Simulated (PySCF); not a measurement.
System: H2N (cation, charge +1), singlet (an excited state: the ground state is a triplet): map of symmetric stretch and bend. Scanned: N-H bond length and H-N-H angle.

Cartesian coordinates as functions of the variables (Å; names that start with a are angles):
```
N  0  0  0
H  r*sin(a/2)  0  r*cos(a/2)
H  -r*sin(a/2)  0  r*cos(a/2)
```

Method: wB97X-V/cc-pVTZ (PySCF).

Energy in eV above the lowest grid point; x is the N-H bond length (Å), y the H-N-H angle (°).

| y \ x | 0.89 | 0.94 | 1 | 1.05 | 1.10 | 1.16 | 1.21 | 1.26 | 1.31 | 1.37 | 1.42 |
|---|---|---|---|---|---|---|---|---|---|---|---|
| 180 | 2.201 | 1.500 | 1.119 | 1.076 | 1.210 | 1.535 | 1.900 | 2.321 | 2.778 | 3.353 | 3.840 |
| 170 | 2.159 | 1.456 | 1.073 | 1.027 | 1.159 | 1.482 | 1.844 | 2.263 | 2.717 | 3.287 | 3.770 |
| 160 | 2.042 | 1.333 | 0.942 | 0.891 | 1.017 | 1.332 | 1.688 | 2.100 | 2.547 | 3.109 | 3.585 |
| 150 | 1.871 | 1.153 | 0.752 | 0.692 | 0.809 | 1.115 | 1.463 | 1.867 | 2.307 | 2.862 | 3.332 |
| 140 | 1.679 | 0.950 | 0.535 | 0.465 | 0.573 | 0.868 | 1.210 | 1.608 | 2.043 | 2.593 | 3.062 |
| 130 | 1.505 | 0.761 | 0.331 | 0.249 | 0.348 | 0.633 | 0.968 | 1.362 | 1.795 | 2.344 | 2.814 |
| 120 | 1.387 | 0.626 | 0.178 | 0.083 | 0.170 | 0.446 | 0.774 | 1.164 | 1.594 | 2.143 | 2.615 |
| 110 | 1.364 | 0.582 | 0.111 | 0.000 | 0.074 | 0.336 | 0.656 | 1.039 | 1.466 | 2.012 | 2.484 |
| 100 | 1.468 | 0.660 | 0.160 | 0.028 | 0.083 | 0.327 | 0.635 | 1.008 | 1.427 | 1.967 | 2.435 |
| 90 | 1.730 | 0.888 | 0.350 | 0.191 | 0.221 | 0.439 | 0.728 | 1.086 | 1.491 | 2.018 | 2.477 |
| 80 | 2.177 | 1.290 | 0.704 | 0.507 | 0.504 | 0.686 | 0.948 | 1.282 | 1.666 | 2.171 | 2.614 |
| 70 | 2.840 | 1.894 | 1.242 | 0.995 | 0.946 | 1.077 | 1.302 | 1.601 | 1.953 | 2.424 | 2.842 |

Points that lie below all their neighbours on the grid: x = 1.05, y = 110 (0.000 eV).
